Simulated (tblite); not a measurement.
Compound: C6H5B2F.
Numbering: `[CH:1]#[C:2][C:3]1=[CH:4][BH:5][C:6]([F:7])=[CH:8][BH:9]1` (hydrogens: H10 on C1; H11 on C4; H12 on B5; H13 on C8; H14 on B9)

Cartesian coordinates in Å at the GFN2-xTB level; atoms count from 1:
```xyz
14
C6H5B2F angstrom
C      2.9995   -0.7691   -1.4866
C      1.9624   -0.4673   -0.9545
C      0.7415   -0.1282   -0.3377
C      0.5658    1.1154    0.1867
B     -0.7685    1.5283    0.8278
C     -1.8784    0.4275    0.8879
F     -3.0679    0.7501    1.4632
C     -1.7372   -0.8071    0.3750
B     -0.3842   -1.2246   -0.2353
H      3.9039   -1.0349   -1.9481
H      1.3927    1.8155    0.1139
H     -0.9758    2.6104    1.2175
H     -2.5763   -1.4908    0.4411
H     -0.1780   -2.3258   -0.5732
```

Method: GFN2-xTB as coded in tblite; computed harmonic values from a numerical Hessian at the method's own geometry, unscaled. The method is semi-empirical: single wavenumbers can be off by several per cent or more. Modes of hydrogen on boron can be 10 to 20 % off. The optimisation stopped once no atom felt more than 0.01 eV/Å.

Lowest wavenumbers of the output (negative numbers stand for imaginary wavenumbers):
```
mode    cm-1
  1     -21.1
  2      66.9
  3     126.0
  4     135.4
  5     224.3
  6     308.2
  7     347.5
  8     355.0
  9     419.3
 10     435.6
```

Question: Is this structure a minimum?

Answer: Not by this Hessian. 1 mode is imaginary beyond 20i (21i cm⁻¹), so at this level the point lies at or near a first-order saddle. The curvature is small, so loose convergence or finite differences may be the whole cause.

Question: Which atoms move in the imaginary mode?

Answer: 21i: H14 (B–H hydrogen) 30 %, B9 (ring boron) 22 %, C4 (unsaturated ring CH carbon) 12 %, C1 (terminal alkyne carbon) 11 %. These are shares of the mass-weighted motion.

Question: What is the remedy?

Answer: Step along that mode in both directions, optimise again with tighter thresholds and repeat the frequencies. The zero-point energy of this point (55.4 kcal/mol) counts the 35 real modes alone, and thermal corrections from it aren't those of a minimum.

On an Arm Neoverse V1 with one thread, no GPU, shared host with 32 logical CPUs at a one-minute load of 34, this took 0.44 s wall. This covers the Hessian and the dipole derivatives.
